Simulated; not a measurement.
Frontier orbitals of C7H9N (`Cc1cccc(C)n1`).

Charge 0, multiplicity 1. The geometry is a stationary point of PBE0-D4/def2-TZVP. Basis def2-TZVPP.

A caution on the coupled-cluster cation, which keeps the state that its UHF reference found: spin contamination of the cation.

Question: Compute the vertical ionisation energy as the energy of the cation minus that of the neutral molecule, at each level. (An estimate is asked.)

Answer: the program gave:
```tsv
level	IE (eV)	difference from CCSD(T)/CBS(def2)
PBE-D4/def2-TZVPP	8.71	-0.42
r2SCAN-D4/def2-TZVPP	8.72	-0.41
PBE0-D4/def2-TZVPP	8.83	-0.30
B3LYP-D4/def2-TZVPP	8.87	-0.26
ωB97X-V/def2-TZVPP	8.86	-0.27
ωB97M-V/def2-TZVPP	8.86	-0.27
B2PLYP/def2-TZVPP	8.90	-0.23
HF/def2-TZVPP	7.44	-1.69
MP2/def2-TZVPP	9.54	0.41
CCSD/def2-TZVPP	8.89	-0.24
CCSD(T)/def2-TZVPP	9.02	-0.11
HF/def2-QZVPP	7.44	-1.69
MP2/def2-QZVPP	9.60	0.47
HF/CBS(def2)	7.44	-1.69
MP2/CBS(def2)	9.65	0.52
CCSD/CBS(def2)	9.00	-0.13
CCSD(T)/CBS(def2)	9.13	0.00
```

B3LYP here is the variant with VWN-RPA as its local correlation; programs differ in this.

Wall times of runs on this molecule (17 atoms): B3LYP-D4/def2-TZVPP single point, 6 s; r2SCAN-D4/def2-TZVPP single point, 8 s; MP2/def2-QZVPP single point, 11 s; CCSD(T)/def2-TZVPP single point, 23 s. They ran on one NVIDIA H100 GPU, with 2 threads of AMD EPYC 7R13. The hosts and some GPUs were shared, so the times are rough. The program was a development build.
